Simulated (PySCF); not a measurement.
## Steps of a relaxation of [Yb(CN)2]+

[Yb(CN)2]+ (singlet in the valence; each metal's 4f electrons, 13 of them, lie in its core potential, out of spins and levels). PySCF 2.14.0, RKS PBE0, Yb lcecp-1-SVP with ECP59, C def2-SVP, N def2-SVP; non-relativistic Hamiltonian with scalar-relativistic core potentials where named; density fitting; no spin-orbit coupling. Origin of the start: template. Columns: position (Å) and force (eV/Å). Energies are counted from the last step; some of the 14 steps are shown. Forces carry noise of the integration grid, about 0.01 to 0.03 eV/Å.

Run from Python with OMP_NUM_THREADS=2. Where DIIS fails, smearing, a level shift and second-order steps follow.
It took 34 s on 2 threads of Arm Neoverse V2 (shared host), from the converged density of the start.

```xyz
5
step 0  E = 0.465 eV
Yb    0.0000    0.0000   -0.2841     0.00    0.00    1.32
C     2.1830    0.0000    0.6928    -1.52    0.00   -0.48
N     3.2509    0.0000    1.1708    -0.29    0.00   -0.18
C    -2.1830    0.0000    0.6928     1.52    0.00   -0.48
N    -3.2509    0.0000    1.1708     0.29    0.00   -0.18
```

```xyz
5
step 4  E = 0.012 eV
Yb    0.0000    0.0000   -0.4603     0.00    0.00    0.33
C     1.8785    0.0000    0.7376    -0.52    0.00   -0.30
N     2.9419    0.0000    1.2141     0.24    0.00    0.13
C    -1.8785    0.0000    0.7376     0.52    0.00   -0.30
N    -2.9419    0.0000    1.2141    -0.24    0.00    0.13
```

```xyz
5
step 9  E = 0.001 eV
Yb    0.0000    0.0000   -0.5419     0.00    0.00    0.01
C     1.8127    0.0000    0.7100     0.22    0.00    0.09
N     2.8324    0.0000    1.2825    -0.20    0.00   -0.10
C    -1.8127    0.0000    0.7100    -0.22    0.00    0.09
N    -2.8324    0.0000    1.2825     0.20    0.00   -0.10
```

Problem. Where does the relaxation end?

Solution. It converges at step 13 in C2v:
```xyz
5
step 13  E = 0
Yb    0.0000    0.0000   -0.5420
C     1.8221    0.0000    0.6999
N     2.8282    0.0000    1.2927
C    -1.8221    0.0000    0.6999
N    -2.8282    0.0000    1.2927
```

Problem. How did the contacts change?

Solution. 
```tsv
contact	start (Å)	end (Å)
Yb1–C2 (CN)	2.392	2.205
Yb1–C4 (CN)	2.392	2.205
```


An lcecp potential fixes the number of 4f electrons, so in runs with it no electron can move into or out of that shell.
